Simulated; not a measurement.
Values are calculated unless marked as measured or tabulated.
All-electron atom: Np I in [Rn] 5f4 6d1 7s2. Level of theory: Dirac Kohn-Sham, HCTH/407, spin-unpolarised, spherical densities, point nucleus; open shells fill j = l - 1/2 first (a radial shooting solver on a logarithmic mesh with Libxc functionals).

Radial electron density D(r) = 4 pi r^2 rho(r):

r (bohr)   D(r) (e/bohr)
0.0005377          10.84
0.0007405          16.69
0.00102            25.33
0.001404           37.69
0.001949           55.06
0.002685           76.73
0.003697           101.6
0.005091           125.6
0.007011           141.9
0.009656           144.3
0.0134             133.8
0.01846            127.1
0.02542            143.8
0.03501            174.2
0.04821            175.4
0.06639            148.6
0.09216            160.2
0.1269             172.0
0.1748             120.8
0.2407             117.7
0.3315             117.1
0.4565             59.85
0.6286             40.96
0.8727             28.75
1.202              15.22
1.655              8.811
2.279              3.732
3.139              1.462
4.322             0.6881
6                 0.2100
8.263            0.03425
11.38           0.001386

D(r) has 4 maxima, at r = 0.00863, 0.0414, 0.115, 0.287 bohr, and minima at 0.0177, 0.0731, 0.205 bohr, inside which lie 2.07, 10.90, 30.20 electrons.

The calculation behind this took 0.34 s of wall time on one thread (processor not recorded).
